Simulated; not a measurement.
Polarisabilities and homonuclear dispersion coefficients (atomic units). Method: non-relativistic Kohn-Sham, LB94 model potential, spin-polarised, spherical densities, point nucleus; open shells are filled with parallel spins first (spin-orbit coupling, left out, can overturn this in heavy ions); computed with a radial shooting solver on a logarithmic mesh with Libxc functionals. Response by self-consistent Sternheimer equations with the Hartree and adiabatic LDA kernel. For heavy and open-shell atoms this level of theory can miss by tens of per cent. "Uncoupled" leaves out the induced potential. Quadrupole and octupole values are given only where no p, d or f shell is open. The Sternheimer factor gamma scales a distant field gradient at the nucleus by 1 - gamma.

species      configuration  alpha1 (bohr^3)  alpha1, uncoupled  alpha2 (bohr^5)  alpha3 (bohr^7)      C6      C8  Sternheimer gamma  recommended alpha1
K                 [Ar] 4s1            184.9              215.5             3927            95510    2012  230500              -4.79       289.7 +/- 0.3
Rf+      [Rn] 5f14 6d1 7s2            71.29              139.7                -                -   803.6       -                  -                   -
Os3+         [Xe] 4f14 5d5            6.390              9.430                -                -   35.79       -                  -                   -
Al3+                  [Ne]           0.2790             0.3143           0.2370           0.3406  0.2609   1.142              -2.63                   -
Cm        [Rn] 5f7 6d1 7s2            164.5              322.5                -                -    2660       -                  -          144 +/- 25
Ag           [Kr] 4d10 5s1            38.76              61.40            295.0             4616   279.6   11810              -26.4            55 +/- 8
He                    [He]            1.390              1.524            2.563            11.08   1.468   14.70              0.419   1.38375 +/- 2e-05
Tb+           [Xe] 4f9 6s1            72.58              99.38                -                -   593.9       -                  -                   -
O+            [He] 2s2 2p3            2.602              3.383                -                -   5.029       -                  -                   -

Recommended values: Schwerdtfeger and Nagle, table of static dipole polarisabilities (2023 update), measured or computed.

Beside tabulated values, note that relativity, absent from the non-relativistic runs, is large for the heavy elements.

Cost: 9 timed runs behind this needed 0.07 to 2.2 s of wall time each (median 0.99 s), on one thread (processor not recorded).
